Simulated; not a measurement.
Results of a calculation; reference values are marked as such.
Species: Pt I. Configuration: [Xe] 4f14 5d8 6s2 (not the ground configuration). Code: a radial shooting solver on a logarithmic mesh with Libxc functionals. Model: Dirac Kohn-Sham, PBE, spin-unpolarised, spherical densities, finite nucleus; open shells are shared between the two j in proportion to 2j + 1; Fermi nuclear charge, rms radius 5.427 fm.

Spin-orbit splittings of the eigenvalues, e(l+1/2) - e(l-1/2), with zeta = 2 splitting/(2l+1) and mean radii in bohr:

shell,occ.,splitting (eV),zeta (eV),<r> j=l-1/2,<r> j=l+1/2
2p,6,1729,1153,0.05906,0.06749
3p,6,380.0,253.4,0.1768,0.1923
3d,10,81.92,32.77,0.1676,0.1723
4p,6,90.50,60.33,0.4179,0.4518
4d,10,16.83,6.733,0.4617,0.4729
4f,14,3.455,0.9870,0.5124,0.5197
5p,6,15.03,10.02,1.032,1.131
5d,8,1.414,0.5657,1.594,1.670

The run behind this needed 0.15 s (wall time) on one thread (processor not recorded).
